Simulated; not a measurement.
Two members of one family (Same ligands, another metal), computed with an electronic-structure code in the gas phase; def2 core potentials for Ag, Au, no spin–orbit coupling. The two geometries come from different levels. Binding counts from free atoms in the multiplicity of their measured ground term, without zero-point energy. Names give formal oxidation states. The structures are stationary points that may keep the symmetry of their start.

First: Au(CO)Br (singlet, charge 0, r2SCAN-D4/def2-SVP geometry).

Cartesian coordinates in Å:
```
Au 0.418 0.282 0.395
C -0.820 -0.552 -0.776
O -1.564 -1.053 -1.480
Br 1.967 1.323 1.861
```

```json
{"level": "PBE-D4/def2-SVP", "HOMO (eV)": "-6.57", "LUMO (eV)": "-3.23", "gap (eV)": "3.34", "binding per atom (eV)": "4.23"}
{"level": "PBE-D4/def2-TZVP", "HOMO (eV)": "-6.74", "LUMO (eV)": "-3.31", "gap (eV)": "3.43", "binding per atom (eV)": "4.21"}
{"level": "B3LYP-D4/def2-TZVP", "HOMO (eV)": "-7.58", "LUMO (eV)": "-2.69", "gap (eV)": "4.89", "binding per atom (eV)": "3.89"}
{"level": "PBE0-D4/def2-SVP", "HOMO (eV)": "-7.65", "LUMO (eV)": "-2.42", "gap (eV)": "5.23", "binding per atom (eV)": "3.97"}
{"level": "r2SCAN0-D4/def2-TZVP", "HOMO (eV)": "-7.99", "LUMO (eV)": "-2.36", "gap (eV)": "5.63", "binding per atom (eV)": "3.86"}
```

Metal–donor distances: 1 × C 1.90 Å, 1 × Br 2.37 Å.

Second: Ag(CO)Br (singlet, charge 0, PBE0-D4/def2-SVP geometry).

```xyz
4

Ag   -0.1770    0.3336   -0.5801
C     0.3000   -0.6414    1.1176
O     0.5849   -1.1848    2.0632
Br   -0.7079    1.4926   -2.6007
```

**Question.** What does the change do? Estimate second minus first.

**Answer.** 
```json
{"level": "PBE-D4/def2-SVP", "Δ HOMO (eV)": "0.47", "Δ LUMO (eV)": "-0.24", "Δ gap (eV)": "-0.72", "Δ binding per atom (eV)": "-0.17"}
{"level": "PBE-D4/def2-TZVP", "Δ HOMO (eV)": "0.48", "Δ LUMO (eV)": "-0.24", "Δ gap (eV)": "-0.72", "Δ binding per atom (eV)": "-0.21"}
{"level": "B3LYP-D4/def2-TZVP", "Δ HOMO (eV)": "0.52", "Δ LUMO (eV)": "-0.21", "Δ gap (eV)": "-0.73", "Δ binding per atom (eV)": "-0.16"}
{"level": "PBE0-D4/def2-SVP", "Δ HOMO (eV)": "0.54", "Δ LUMO (eV)": "-0.20", "Δ gap (eV)": "-0.74", "Δ binding per atom (eV)": "-0.15"}
{"level": "r2SCAN0-D4/def2-TZVP", "Δ HOMO (eV)": "0.55", "Δ LUMO (eV)": "-0.20", "Δ gap (eV)": "-0.75", "Δ binding per atom (eV)": "-0.19"}
```

Metal–donor distances: 1 × C 2.02 Å, 1 × Br 2.39 Å.

Timing: 18 timed runs behind this (inputs of 4 atoms) needed 0.65 to 70 s of wall time each (median 2.8 s), on 4 threads of Arm Neoverse N1 or Arm Neoverse V2. Among them: PBE-D4/def2-SVP single point (2 runs), 0.65 to 1.1 s each; PBE0-D4/def2-SVP single point (2 runs), 1.1 to 1.8 s each; B3LYP-D4/def2-TZVP single point (2 runs), 1.5 to 2.8 s each; r2SCAN0-D4/def2-TZVP single point (2 runs), 2.8 to 5.5 s each; PBE-D4/def2-TZVP single point (6 runs), 0.95 to 70 s each; r2SCAN-D4/def2-SVP relaxation, 17 s. Launch command: `dft run in.yaml --threads 4 --pin off --events-out ev --progress --plain --max-ram 3916MiB`. This isn't a like-for-like benchmark. The hosts were shared, so the times are rough. The program was a development build.
